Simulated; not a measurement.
Reactions of `OCN[SiH2]O`.

Gas-phase electronic energies from the program, PBE0-D4/def2-TZVP geometries. CBS: MP2 limit from def2 TZ/QZ plus the TZ coupled-cluster correction, frozen cores. This one scheme is used for every species. Functionals use def2-TZVPP. No spin–orbit coupling; open shells (•) take unrestricted orbitals. For Br outer-core shells are correlated without core-valence functions, which leaves a few kJ/mol of doubt a bond. Scalar relativity is left out up to krypton. Each species was taken in one conformer, which may not be the lowest.

| reaction | CCSD(T)/CBS(def2) (kJ/mol) |
| --- | --- |
| `OCN[SiH2]O` + `S=C[SiH2]Br` → `OCN[SiH2]Br` + `O[SiH2]C=S` | ? |
| `OCN[SiH2]O` + CH₄ → `C[SiH2]NCO` + H₂O | 111 |
| `OCN[SiH2]O` + NH₃ → `N[SiH2]NCO` + H₂O | ? |
| `OCN[SiH2]O` + H–F → `OCN[SiH2]F` + H₂O | -48 |
| `OCN[SiH2]O` → `CO[SiH](N)O` | -158 |
| `OCN[SiH2]O` + `[AlH2][BH]Cl` → `O[SiH2][AlH2]` + `OCNBCl` | -83 |
| `OCN[SiH2]O` → `NC(O)O[SiH3]` | 102 |
| `OCN[SiH2]O` → `NC[SiH](O)O` | ? |
| `OCN[SiH2]O` → `OC(O)N[SiH3]` | 147 |
| `OCN[SiH2]O` → `[CH2]O`• + `[NH][SiH2]O`• | 420 |

Task: Fill in the missing values. (Best estimate.)

Result: The calculation gave: `OCN[SiH2]O` + `S=C[SiH2]Br` → `OCN[SiH2]Br` + `O[SiH2]C=S`: +2.6 kJ/mol; `OCN[SiH2]O` + NH₃ → `N[SiH2]NCO` + H₂O: +45.2 kJ/mol; `OCN[SiH2]O` → `NC[SiH](O)O`: -98.1 kJ/mol.

Largest T1 diagnostic: 0.016, for `[CH2]O`•.

Wall times of runs on species here (2 to 14 atoms): PBE0-D4/def2-TZVPP single point (20 runs), 0.15 to 7 s each on 2 to 4 threads; CCSD(T)/def2-TZVPP single point (20 runs), 0.25 s to 5.4 min each on 2 to 4 threads, plus one NVIDIA H100 GPU for one of the runs. They ran on various AMD EPYC, Arm Neoverse and Intel Xeon processors (where recorded). Some hosts and some GPUs were shared with other jobs. The program was a development build.
